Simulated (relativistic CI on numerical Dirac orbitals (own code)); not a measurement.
## Ions with 63 electrons, Bi XXI to No XL

These numbers are calculated, not measured: Dirac-Coulomb-Breit CI, separate exchange-only KLI orbitals for each configuration, model QED (radiative potential, 1s self-energy scaled to tabulated hydrogen-like ionisation energies), unscaled Slater integrals (own radial code, finite nucleus).

Configurations in the expansion (outside the closed core [Kr] 4d10): 4f13 5s2 5p2, 4f14 5s2 5p, 4f9 5s2 5p6, 4f14 5s 5p2, 4f13 5s 5p3, 4f13 5s2 5p 5d, 4f13 5p4. The list is cut by size and lacks configurations that can hold low levels.

Energies above each ion's lowest level, in eV. Levels are followed by their leading LS label, which can pass from one level to another where the coupling changes.

| Ion | 4f14 5s2 5p 2P°_1/2 | 4f14 5s2 5p 2P°_3/2 | 4f14 5s 5p2 4P_1/2 | 4f14 5s 5p2 4P_3/2 | 4f14 5s 5p2 2D_5/2 |
| --- | --- | --- | --- | --- | --- |
| Bi XXI | 0 | 33.463 | 46.981 | 73.431 | 78.674 |
| At XXIII | 0 | 40.054 | 51.102 | 83.575 | 89.156 |
| Rn XXIV | 0 | 43.685 | 53.176 | 89.002 | 94.747 |
| Fr XXV | 0 | 47.557 | 55.276 | 94.698 | 100.6 |
| Ra XXVI | 0 | 51.682 | 57.391 | 100.66 | 106.73 |
| Ac XXVII | 0 | 56.073 | 59.531 | 106.93 | 113.15 |
| Th XXVIII | 0 | 60.743 | 61.671 | 113.47 | 119.85 |
| Pa XXIX | 0 | 65.71 | 63.852 | 120.35 | 126.88 |
| Cm XXXIV | 0 | 95.523 | 74.973 | 159.98 | 167.26 |
| Bk XXXV | 0 | 102.61 | 77.26 | 169.1 | 176.52 |
| Cf XXXVI | 0 | 110.12 | 79.558 | 178.65 | 186.22 |
| Es XXXVII | 0 | 118.07 | 81.88 | 188.67 | 196.39 |
| Fm XXXVIII | 0 | 126.49 | 84.211 | 199.17 | 207.03 |
| Md XXXIX | 0 | 135.41 | 86.569 | 210.19 | 218.19 |
| No XL | 0 | 144.84 | 88.943 | 221.74 | 229.89 |

The lowest level keeps the configuration 4f14 5s2 5p and J = 1/2 throughout.

Between Z = 99 and 102 the energy of 4f14 5s2 5p 2P°_3/2 follows a local power law Z^6.8. For orientation: electrostatic splittings inside a shell grow about linearly with the screened charge, excitations that change n as its square, and fine structure as its fourth power; written in Z itself the exponents are larger, since the screened charge grows faster in proportion.

Cost: 15 timed runs behind this needed 0.36 to 0.54 s of wall time each (median 0.41 s), on one thread (processor not recorded).
